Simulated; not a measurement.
Reaction (cleavage of the B–Si bond): `FCOB[SiH2]S` + NH₃ → `NBOCF` + `[SiH3]S`

Calculated with an electronic-structure code (gas phase, PBE0-D4/def2-TZVP geometries, no zero-point term in ΔE). CCSD(T)/CBS adds triple-zeta CCSD(T) − MP2 to the extrapolated MP2 energy (def2 sets, frozen cores). This one scheme is used for every species. DFT in def2-TZVPP. B3LYP here is the variant with VWN-RPA as its local correlation; programs differ in this. Each species was taken in one conformer, which may not be the lowest.

| level | ΔE (eV) |
| --- | --- |
| PBE0-D4 | -1.46 |
| B3LYP-D4 | -1.51 |
| MP2/def2-QZVPP | -1.53 |
| HF/CBS(def2) | -1.67 |

What does CCSD(T)/CBS give? (Best estimate.)

The calculation gave: -1.46 eV. The listed levels differ from it by 0.00, -0.05, -0.07, -0.21 eV.

Largest T1 diagnostic among the species: 0.013.

The D4 term adds +0.05 eV with B3LYP and +0.03 eV with PBE0; it sums over pairs of atoms, weighted by their polarisabilities, and B3LYP, whose exchange is more repulsive, gets the larger term. In def2-TZVPP, CCSD(T) changes the Hartree–Fock value by +0.19 eV (the triples alone add +0.03 eV) and MP2 changes it by +0.13 eV.

CCSD(T)/CBS has its own doubt, a few kJ/mol and more with outer-core shells, so smaller differences from it don't rank the levels.

Wall-clock times of runs on species here (4 to 12 atoms): PBE0-D4/def2-TZVPP single point (4 runs), 0.46 to 2.4 s each on 2 to 4 threads, plus one NVIDIA H100 GPU for one of the runs; PBE0-D4/def2-TZVP vibrational analysis (2 runs), 7.5 to 28 s each on 2 threads. They ran on AMD EPYC 7R13 or Arm Neoverse V2 (where recorded). Some hosts and some GPUs were shared, so the times are rough. The program was a development build.
